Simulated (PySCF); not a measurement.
Spectrum to structure. Method: PySCF 2.14.0, density-fitted response routines, TDDFT B3LYP/def2-SVPD, vertical, gas phase, core orbitals frozen in the response. Geometries: GFN2-xTB, one conformer each.

```
state  ν̃ (cm⁻¹)       f  main configurations (H = HOMO, L = LUMO)
   S1      35440  0.0003                                 H→L (98%)
   S2      50910  0.0092                               H→L+1 (99%)
   S3      53160  0.0077                               H-1→L (98%)
   S4      56780   0.012                  H→L+3 (58%), H→L+2 (38%)
   S5      57200  0.0044      H→L+2 (52%), H→L+3 (39%), H→L+4 (8%)
   S6      58640  0.0014                   H→L+4 (86%), H→L+2 (9%)
   S7      59990  0.0020     H-3→L (60%), H-2→L (24%), H-4→L (14%)
   S8      60710  0.0004                  H-2→L (65%), H-3→L (25%)
```

Task: Which candidate is it?
A. `CC(=O)[C@H](C)C[SiH3]`
B. `CC/C=C/CO[SiH3]`
C. `C#CCCOC=O`
D. `CO[C@H](C)C(=O)Cl`

Result: A. Its S1, at 4.39 eV, is the lowest among the candidates; the nearest of the others has S1 at 4.87 eV. S1 is HOMO→LUMO (98%). S1 has the pattern of n→π* at C=O. At the same level the other candidates give, for their lowest levels:
- `C#CCCOC=O`: 5.89 eV (f 0.002); 6.62 eV (f 0.000); 6.64 eV (f 0.007); 6.66 eV (f 0.001); 6.85 eV (f 0.008); T1 5.34 eV; HOMO -7.73, LUMO -0.43 eV
- `CC/C=C/CO[SiH3]`: 6.37 eV (f 0.120); 6.73 eV (f 0.006); 6.82 eV (f 0.173); 7.15 eV (f 0.002); 7.15 eV (f 0.047); T1 4.50 eV; HOMO -7.11, LUMO -0.19 eV
- `CO[C@H](C)C(=O)Cl`: 4.87 eV (f 0.001); 5.61 eV (f 0.003); 6.24 eV (f 0.004); 6.67 eV (f 0.004); 7.06 eV (f 0.009); T1 4.41 eV; HOMO -7.81, LUMO -1.57 eV

The values belong to the conformer `[CH3:1][C:2](=[O:3])[C@H:4]([CH3:5])[CH2:6][SiH3:7]`: C1–C2–C4–C5 -93°, C2–C4–C6–Si7 -66°.
Triplets come from the Tamm–Dancoff approximation.

Timing: 4 timed runs behind this (TDDFT B3LYP/def2-SVPD; inputs of 13 to 19 atoms) took 21 s to 2.2 min of wall time each, on one thread of various Arm Neoverse and Intel Xeon processors. The hosts were shared with other jobs, which can slow a run.
